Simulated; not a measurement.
# Four-centre ligand exchange

Start structure (C3H16GaNSi2, singlet), relaxed at PBE0-D4/def2-TZVP:

```json
{"atom": "Ga1", "x (Å)": "-0.3538", "y (Å)": "-1.0225", "z (Å)": "-0.1352"}
{"atom": "C2", "x (Å)": "1.3073", "y (Å)": "-2.1210", "z (Å)": "-0.0314"}
{"atom": "C3", "x (Å)": "-1.1976", "y (Å)": "-0.7469", "z (Å)": "-1.9182"}
{"atom": "C4", "x (Å)": "-1.6033", "y (Å)": "-1.0458", "z (Å)": "1.4158"}
{"atom": "H5", "x (Å)": "1.7104", "y (Å)": "0.4737", "z (Å)": "0.2487"}
{"atom": "N6", "x (Å)": "0.8109", "y (Å)": "0.9461", "z (Å)": "0.1830"}
{"atom": "Si7", "x (Å)": "0.7528", "y (Å)": "1.9523", "z (Å)": "-1.2704"}
{"atom": "Si8", "x (Å)": "0.3903", "y (Å)": "1.6797", "z (Å)": "1.7364"}
{"atom": "H9", "x (Å)": "1.8095", "y (Å)": "-2.0223", "z (Å)": "0.9363"}
{"atom": "H10", "x (Å)": "1.0692", "y (Å)": "-3.1815", "z (Å)": "-0.1553"}
{"atom": "H11", "x (Å)": "2.0230", "y (Å)": "-1.8652", "z (Å)": "-0.8193"}
{"atom": "H12", "x (Å)": "-0.4836", "y (Å)": "-0.6582", "z (Å)": "-2.7396"}
{"atom": "H13", "x (Å)": "-1.8688", "y (Å)": "0.1151", "z (Å)": "-1.9460"}
{"atom": "H14", "x (Å)": "-1.8125", "y (Å)": "-1.6299", "z (Å)": "-2.1230"}
{"atom": "H15", "x (Å)": "-2.2242", "y (Å)": "-1.9426", "z (Å)": "1.3150"}
{"atom": "H16", "x (Å)": "-2.2856", "y (Å)": "-0.1923", "z (Å)": "1.4289"}
{"atom": "H17", "x (Å)": "-1.1074", "y (Å)": "-1.1095", "z (Å)": "2.3866"}
{"atom": "H18", "x (Å)": "-0.6471", "y (Å)": "2.3944", "z (Å)": "-1.4489"}
{"atom": "H19", "x (Å)": "1.2463", "y (Å)": "1.1594", "z (Å)": "-2.4167"}
{"atom": "H20", "x (Å)": "1.6198", "y (Å)": "3.1487", "z (Å)": "-1.0932"}
{"atom": "H21", "x (Å)": "-1.0228", "y (Å)": "2.1083", "z (Å)": "1.6579"}
{"atom": "H22", "x (Å)": "0.6220", "y (Å)": "0.6872", "z (Å)": "2.8077"}
{"atom": "H23", "x (Å)": "1.2455", "y (Å)": "2.8728", "z (Å)": "1.9812"}
```

The step: C₃H₉Ga ([CH3][Ga]([CH3])[CH3]) + Si₂NH₇ ([SiH3][NH][SiH3]) → C₂H₁₂GaNSi₂ ([CH3][Ga]([CH3])[N]([SiH3])[SiH3]) + CH₄; bonds formed: C2–H5; dative contacts that become bonds: Ga1–N6; bonds broken: Ga1–C2, H5–N6. Program: an electronic-structure code. Basis: def2-TZVPP and def2-QZVPP. Cores are frozen in the correlated methods. Filled d shells of the heavier atoms are correlated. The def2 sets are not built for correlating such inner shells, so the correlated values are less sure here. Extrapolation: Hartree–Fock as exp(−7.88 √X), correlation as X^−2.97. Energies below are by CCSD(T) at an estimated basis limit (MP2 extrapolated from triple and quadruple zeta, plus CCSD(T) − MP2 in triple zeta).

Problem. What are the electronic barrier and the energy of the step, from the start structure to the end structure? (To be estimated.)

Solution. The calculation gives: Barrier 25.90 kcal/mol; step energy -12.35 kcal/mol (downhill); reverse barrier, their difference, 38.25 kcal/mol. Barrier and step energy count from the start structure, the reverse barrier from the end structure.

The saddle point: One imaginary mode of 1426i cm⁻¹.
```
  pair  start (Å)  saddle (Å)  end (Å)
Ga1–N6       2.31        2.10     1.88
 C2–H5       2.64        1.44     1.09
Ga1–C2       1.99        2.21     3.24
 H5–N6       1.02        1.31     3.29
```

Zero-point energy (harmonic, PBE0-D4): ZPE is 110.15 kcal/mol at the start and 107.19 kcal/mol at the saddle, so the barrier goes from 25.90 to 22.95 kcal/mol.

No T1 diagnostic of these runs exceeds 0.012. The start structure is not quite a true minimum (one mode of 32i cm⁻¹).

The step is the kind of exchange with an N–H group that builds nitride films in atomic layer and chemical vapour deposition. Here a small cluster stands in for the surface site.

Labels in which every atom is bracketed show which atoms are joined, not bond orders.

For scale, one of the runs: CCSD(T)/def2-TZVPP, 480 basis functions, launched by `dft run in.yaml --threads 4 --pin off --events-out ev --progress --plain --max-ram 66560MiB --backend cuda --devices 0, --max-vram 37GiB`. Hardware: 4 CPU threads of an AMD EPYC 7R13 and a share of one NVIDIA H100, shared host. Wall time 39 s; peak host memory 1.2 GiB.
